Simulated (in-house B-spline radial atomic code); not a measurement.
Whole-atom quantities along the 66-electron series, configuration 1s2 2s2 2p6 3s2 3p6 3d10 4s2 4p6 4d10 4f14 5s2 5p1/2(2) 5p3/2(2). Breit and QED terms are first order and not part of the total energy; the density at the nucleus is averaged over the nuclear charge. Computed with a radial B-spline atomic code at the basis-set limit: Dirac-Hartree-Fock, jj configuration that fills j = l - 1/2 first, finite nuclei.

```tsv
ion	Z	E/Z² (Eh)	Σ<r²> (bohr²)	n(0)/Z³ (bohr⁻³)	Lamb diamagnetic shielding (ppm)	repulsion over attraction	Breit energy (eV)	self-energy (eV)	vacuum polarisation (eV)
W8+	74	-2.9473	19.925	3.2264	9602	0.14278	458.56	381.12	-68.694
Re9+	75	-2.9664	18.54	3.3579	9798.69	0.14144	480.55	401.39	-73.397
Os10+	76	-2.9854	17.32	3.4874	9997.16	0.14008	503.31	422.56	-78.383
Ir11+	77	-3.0043	16.234	3.6367	10197.6	0.1387	526.87	444.66	-83.694
Pt12+	78	?	?	?	?	?	?	?	?
Au13+	79	?	?	?	?	?	?	?	?
Hg14+	80	-3.0605	13.588	4.1105	10811.7	0.1345	602.55	517.03	-101.67
Tl15+	81	-3.0791	12.863	4.2892	11021	0.13308	629.51	543.32	-108.43
Pb16+	82	-3.0977	12.199	4.473	11232.7	0.13167	657.38	570.78	-115.6
Bi17+	83	?	?	?	?	?	?	?	?
Po18+	84	-3.1347	11.026	4.8671	11664.1	0.12884	715.91	629.38	-131.32
```

(1) Fill in the row of Pt12+.

(2) Fill in the row of Au13+.

(3) Fill in the row of Bi17+.

(4) With what power of Z does the column «Σ<r²> (bohr²)» change over this range?

## Answers

(1) E/Z² (Eh): -3.0231; Σ<r²> (bohr²): 15.261; n(0)/Z³ (bohr⁻³): 3.7855; Lamb diamagnetic shielding (ppm): 10400.1; repulsion over attraction: 0.13731; Breit energy (eV): 551.25; self-energy (eV): 467.74; vacuum polarisation (eV): -89.326.

(2) E/Z² (Eh): -3.0418; Σ<r²> (bohr²): 14.384; n(0)/Z³ (bohr⁻³): 3.9462; Lamb diamagnetic shielding (ppm): 10604.8; repulsion over attraction: 0.1359; Breit energy (eV): 576.47; self-energy (eV): 491.85; vacuum polarisation (eV): -95.314.

(3) E/Z² (Eh): -3.1162; Σ<r²> (bohr²): 11.589; n(0)/Z³ (bohr⁻³): 4.6689; Lamb diamagnetic shielding (ppm): 11447.1; repulsion over attraction: 0.13025; Breit energy (eV): 686.17; self-energy (eV): 599.45; vacuum polarisation (eV): -123.23.

(4) A fit of the logarithm of its size against log Z from Z = 74 to 84 has slope -4.65. Unscreened non-relativistic hydrogenic orbitals would give -2.

Time and hardware: 11 timed runs behind this needed 0.87 to 2.6 s of wall time each (median 1.3 s), on one thread (processor not recorded).
